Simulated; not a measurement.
Values are calculated unless marked as measured or tabulated.
The rutherfordium ion Rf2+ inside a hard spherical wall (all orbitals vanish at R), configuration held at [Rn] 5f14 7s2 and not refilled when levels cross. Code: a radial shooting solver on a logarithmic mesh with Libxc functionals. Model: scalar-relativistic Kohn-Sham, LDA (Slater exchange, VWN5 correlation), spin-polarised, spherical densities, point nucleus. Eigenvalues in eV for spin up, with the zero of energy where the potential of the charges vanishes at infinity; a dash marks a level that is unbound or too diffuse for the functional's potential to be trusted. A positive occupied level is held by the wall or, in an anion where self-interaction has pushed it up, behind a barrier. The pressure on the wall is -dE/dV.

| R (bohr) | E (hartree) | kinetic (hartree) | e(6s) | e(6p) | e(5f) | e(7s) | e(6d, empty) | e(7p, empty) | pressure (GPa) |
|---|---|---|---|---|---|---|---|---|---|
| free | -38505.5907 | 48565.619 | -96.909 | -52.224 | -36.468 | -20.717 | -18.594 | -12.899 | 0 |
| 15 | -38505.5907 | 48565.619 | -96.909 | -52.224 | -36.468 | -20.717 | -18.594 | -12.899 | < 0.0001 |
| 7 | -38505.5891 | 48565.643 | -96.847 | -52.165 | -36.406 | -20.656 | -18.538 | -12.594 | 0.149 |
| 4 | -38505.2881 | 48567.639 | -93.989 | -49.499 | -33.489 | -15.132 | -15.070 | -0.850 | 73.6 |
| 3 | -38503.8054 | 48575.428 | -87.533 | -43.161 | -26.481 | 4.326 | -4.773 | 30.592 | 899 |
| 2 | -38489.1013 | 48639.888 | -53.569 | -1.118 | 10.602 | 127.22 | 58.275 | 191.13 | 24800 |
| 1.5 | -38437.6719 | 48835.491 | 35.296 | 117.81 | 87.252 | 414.45 | 216.02 | 528.89 | 222000 |

Time and hardware: 7 timed runs behind this needed 0.43 to 0.55 s of wall time each (median 0.5 s), on one thread (processor not recorded).
